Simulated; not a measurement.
Reactions of C$_{4}$H$_{6}$F$_{2}$ (`CC=CC(F)F`).

Calculated with an electronic-structure code (gas phase, PBE0-D4/def2-TZVP geometries, no zero-point term in ΔE). CCSD(T)/CBS adds triple-zeta CCSD(T) − MP2 to the extrapolated MP2 energy (def2 sets, frozen cores). This one scheme is used for every species. Double bonds are as drawn, so ΔE can hold a change between cis and trans. Functionals use def2-TZVPP. One conformer a species, not always the lowest.

| reaction | B2PLYP (kcal/mol) |
| --- | --- |
| `C/C=C/C(F)F` + H–F → `C/C=C\F` + `FCF` | 11.9 |
| `C/C=C/C(F)F` + `CCSS` → `CCSSC` + `C=CC(F)F` | 2.9 |
| `C/C=C/C(F)F` + `C[SiH3]` → `C/C=C\C[SiH3]` + `FCF` | 6.6 |
| `C/C=C/C(F)F` + `N[SiH2]F` → `CN[SiH2]F` + `C=CC(F)F` | 12.6 |

Task: Give the CCSD(T)/CBS values in the same order. (Estimate.)

Result: The calculation gave: 15.1, 2.4, 5.7, 12.6 kcal/mol.

Largest T1 diagnostic: 0.012, for `C=CC(F)F`.

Wall times of runs on species here: PBE0-D4/def2-TZVP vibrational analysis (9 runs), 1.2 s to 3.2 min each. They ran on 2 to 4 threads of various AMD EPYC, Arm Neoverse and Intel Xeon processors (where recorded). Some shared hosts; development build.
